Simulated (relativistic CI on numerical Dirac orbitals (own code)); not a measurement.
# Radial parameters of Rn¹⁶⁺

These numbers are calculated, not measured: Dirac-Coulomb-Breit CI, KLI orbitals optimised for each configuration, model QED (radiative potential, 1s self-energy scaled to tabulated hydrogen-like ionisation energies), unscaled Slater integrals (own radial code, finite nucleus).

Slater integrals F^k, G^k are unscaled and averaged over j, outside the closed core [Kr] 4d10 4f14; ζ comes from projecting the Hamiltonian with its Breit term on Σ l·s of the shell.

- 5s2.5p6.5d2: F^2(5d,5d) = 114840, F^4(5d,5d) = 79104, ζ(5d) = 19642 cm⁻¹; <r>(5d) = 0.9204, <r^2>(5d) = 0.9502 (bohr units).
- 5s2.5p6.5d.5f: ζ(5d) = 19845, F^2(5d,5f) = 99537, F^4(5d,5f) = 66884, G^1(5d,5f) = 121460, G^3(5d,5f) = 77049, G^5(5d,5f) = 55898, ζ(5f) = 2251.6 cm⁻¹; <r>(5d) = 0.9195, <r^2>(5d) = 0.9489, <r>(5f) = 1.099, <r^2>(5f) = 1.368 (bohr units).
- 5s2.5p5.5d3: ζ(5p) = 202490, F^2(5d,5d) = 114990, F^4(5d,5d) = 79205, F^2(5p,5d) = 119800, G^1(5p,5d) = 148270, G^3(5p,5d) = 94446, ζ(5d) = 19815 cm⁻¹; <r>(5p) = 0.8107, <r^2>(5p) = 0.7349, <r>(5d) = 0.9189, <r^2>(5d) = 0.9473 (bohr units).

Q: Give the Racah parameters of the d shell in 5s2.5p6.5d2.

A: B = F²/49 − 5F⁴/441 = 1447 cm⁻¹ and C = 35F⁴/441 = 6278 cm⁻¹.

In this model ζ of a weakly bound d, f or g electron outside closed shells comes out too small, for d by up to a factor of two or three and at times with the wrong sign; that of an outer p electron is too small as well.

Averages of the first 10 configurations, taken without configuration mixing, which lowers the lowest level and can move excited configurations by several eV; other configurations of the list can lie among them:

```json
{"Configuration": "5s2.5p6.5d2", "Parity": "even", "States": "45", "Average energy above the lowest level (eV)": "10.3"}
{"Configuration": "5s2.5p6.5d.5f", "Parity": "odd", "States": "140", "Average energy above the lowest level (eV)": "108.9"}
{"Configuration": "5s2.5p5.5d3", "Parity": "odd", "States": "720", "Average energy above the lowest level (eV)": "108.7"}
{"Configuration": "5s2.5p6.5d.6s", "Parity": "even", "States": "20", "Average energy above the lowest level (eV)": "85.8"}
{"Configuration": "5s2.5p6.5f2", "Parity": "even", "States": "91", "Average energy above the lowest level (eV)": "208.9"}
{"Configuration": "5s2.5p6.5d.5g", "Parity": "even", "States": "180", "Average energy above the lowest level (eV)": "182.4"}
{"Configuration": "5s2.5p6.5d.6p", "Parity": "odd", "States": "60", "Average energy above the lowest level (eV)": "116.3"}
{"Configuration": "5s.5p6.5d3", "Parity": "even", "States": "240", "Average energy above the lowest level (eV)": "192.4"}
{"Configuration": "5s2.5p6.6s2", "Parity": "even", "States": "1", "Average energy above the lowest level (eV)": "164.2"}
{"Configuration": "5s2.5p5.5d2.5f", "Parity": "even", "States": "3780", "Average energy above the lowest level (eV)": "206.5"}
```

Run time: the run behind this took 1.7 s (wall time) on one thread of Intel Xeon 6975P-C (Granite Rapids). The host was shared with other jobs.
